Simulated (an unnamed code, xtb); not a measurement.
One start relaxed at several levels (xtb for GFN2-xTB, else the unnamed code in def2-TZVP; correlated levels with the program's default frozen cores; the unnamed code runs restricted): C2H2F2Si (intended: SMILES FC1=C[Si@@H]1F), every atom displaced at random, sigma 0.45 A.

```xyz
7

F     -1.1397     1.1113     0.3536
C     -1.1523     1.3849    -0.6702
C      0.5004    -0.4268    -1.1904
Si     0.2525    -0.6274     0.0546
F     -0.9800    -1.3433     0.8269
H      1.6583     0.1007    -1.1024
H      0.8606    -0.1993     1.7280
```
Charge 0, spin multiplicity 1.

MP2 started from a stationary point reached with PBE0/def2-TZVP. Bonds are judged by distance (1.2 times the sum of covalent radii, 1.32 for bridging hydrogen, 1.5 where pieces are held stiffly; atoms across a flat four-ring of two O, N, S or halogen bridges, and doubly bridged s-block atoms, are not joined).

```json
[
 {"level": "GFN2-xTB", "first stationary point": "minimum", "lowering from it (kcal/mol)": "0.0", "final structure": "lost C–Si (bonds: 1 C–C, 1 C–F, 1 C–H, 1 C–Si, 1 F–Si, 1 H–Si)", "point group": "Cs", "C–C bonds (Å)": "1.390", "C–Si bonds (Å)": "1.806", "F–Si bonds (Å)": "1.606", "lowest mode (cm⁻¹)": "36", "rough cost (core-s, shared machine)": "-"},
 {"level": "PBE", "first stationary point": "minimum", "lowering from it (kcal/mol)": "0.0", "final structure": "C#C[SiH](F)F", "point group": "Cs", "C–C bonds (Å)": "1.217", "C–Si bonds (Å)": "1.814", "F–Si bonds (Å)": "1.601", "lowest mode (cm⁻¹)": "127", "rough cost (core-s, shared machine)": "100"},
 {"level": "PBE0", "first stationary point": "minimum", "lowering from it (kcal/mol)": "0.0", "final structure": "C#C[SiH](F)F", "point group": "Cs", "C–C bonds (Å)": "1.205", "C–Si bonds (Å)": "1.808", "F–Si bonds (Å)": "1.582", "lowest mode (cm⁻¹)": "133", "rough cost (core-s, shared machine)": "200"},
 {"level": "MP2", "first stationary point": "minimum", "lowering from it (kcal/mol)": "0.0", "final structure": "C#C[SiH](F)F", "point group": "Cs", "C–C bonds (Å)": "[?]", "C–Si bonds (Å)": "[?]", "F–Si bonds (Å)": "[?]", "lowest mode (cm⁻¹)": "[?]", "rough cost (core-s, shared machine)": "300 (from a pre-relaxed start)"}
]
```

**Question.** Estimate the withheld MP2 entries.

**Answer.** 
- MP2, C–C bonds (Å): 1.222
- MP2, C–Si bonds (Å): 1.810
- MP2, F–Si bonds (Å): 1.585
- MP2, lowest mode (cm⁻¹): 129

GFN2-xTB: Another start of this set ends 44.5 kcal/mol lower at this level (FC#C[SiH2]F; Cs).
GFN2-xTB: The multiplicity was held at 1; other spin states were not compared, and one may lie lower.
PBE: The intended structure (SMILES FC1=C[Si@@H]1F) lies 49.4 kcal/mol higher at this level.
PBE0: The intended structure (SMILES FC1=C[Si@@H]1F) lies 51.4 kcal/mol higher at this level.
MP2: The intended structure (SMILES FC1=C[Si@@H]1F) lies 65.1 kcal/mol higher at this level.
